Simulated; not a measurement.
Values are calculated unless marked as measured or tabulated.
The einsteinium ion Es11+, 88 electrons, occupied as [Xe] 4f14 5d9 5f5 6s2 6p4 (not the ground configuration).

Code: a radial shooting solver on a logarithmic mesh with Libxc functionals. Model: scalar-relativistic Kohn-Sham, r2SCAN, spin-polarised, spherical densities, finite nucleus; open shells are filled with parallel spins first (spin-orbit coupling, left out, can overturn this in heavy ions); meta-GGA in the generalised Kohn-Sham scheme; Fermi nuclear charge, rms radius 5.85 fm (estimated from 0.836 A^(1/3) + 0.57 fm).

Energy parts (eV):
| part | energy |
|---|---|
| total | -918673.16 |
| kinetic | 1116762.03 |
| electron-nucleus | -2341278.58 |
| Hartree | 320325.05 |
| exchange-correlation | -14481.65 |

Orbitals (lengths in bohr, moments of r in powers of bohr; r(90%) holds 90 % of the orbital's charge):
orbital  occ.  eigenvalue (eV)      <r^2>      <r>  r(90%)  <1/r>
1s up       1        -139342.3  0.0002114  0.01220  0.0228  140.8
1s down     1        -139342.0  0.0002114  0.01220  0.0228  140.8
2s up       1        -27022.42   0.003124  0.05114  0.0802  33.28
2s down     1        -27021.95   0.003124  0.05114  0.0802  33.28
2p up       3        -21859.37   0.002917  0.04873  0.0799  26.56
2p down     3        -21858.86   0.002917  0.04873  0.0799  26.56
3s up       1        -7150.754    0.02003   0.1321   0.194  12.18
3s down     1        -7149.126    0.02002   0.1321   0.194  12.18
3p up       3        -5737.412    0.02217   0.1381   0.207  10.32
3p down     3        -5735.645    0.02217   0.1381   0.207  10.32
3d up       5        -4643.687    0.01862   0.1263   0.195  9.472
3d down     5        -4642.113    0.01861   0.1262   0.195  9.473
4s up       1        -2056.649    0.09085   0.2838   0.405  5.336
4s down     1        -2055.513    0.09091   0.2839   0.405  5.332
4p up       3        -1594.582     0.1081   0.3087   0.445  4.605
4p down     3        -1593.790     0.1082   0.3087   0.445  4.602
4d up       5        -1175.723     0.1171   0.3192   0.471  4.152
4d down     5        -1174.700     0.1170   0.3191   0.470  4.151
4f up       7        -750.7196     0.1113   0.3095   0.475  3.811
4f down     7        -748.9745     0.1111   0.3093   0.474  3.811
5s up       1        -626.9016     0.3708   0.5764   0.810  2.462
5s down     1        -620.9351     0.3682   0.5742   0.807  2.477
5p up       3        -478.2394     0.4693   0.6475   0.915  2.117
5p down     3        -470.8953     0.4663   0.6452   0.913  2.128
5d up       5        -331.7049     0.6068   0.7331    1.05  1.815
5d down     4        -323.5679     0.6039   0.7310    1.05  1.823
5f up       5        -190.7822     0.9178   0.8942    1.33  1.437
5f down     0        -182.4597     0.9259   0.8970    1.34  1.437
6s up       1        -233.2929      1.436    1.138    1.58  1.187
6s down     1        -225.7671      1.457    1.147    1.60  1.177
6p up       3        -186.3334      1.879    1.302    1.81  1.016
6p down     1        -179.8328      1.923    1.318    1.84  1.001

The highest occupied level is 6p down at -179.83 eV. The configuration is held as typed, so some empty levels lie below it. Summed over all electrons, <r^2> = 27.98 bohr^2, which gives a Langevin (diamagnetic) susceptibility term of -22.2 x 10^-6 cm^3/mol. The spin density at the nucleus is -100.8 e/bohr^3 (1s -13.3, 2s -12.0, 3s -40.6, 4s 101.7, 5s -218.0, 6s 81.3). The density falls to 0.001 e/bohr^3 at r = 2.56 bohr. The electron density at the nucleus is 1.255e+07 e/bohr^3 (large components only).

The calculation behind this took 0.21 s of wall time on one thread (processor not recorded).
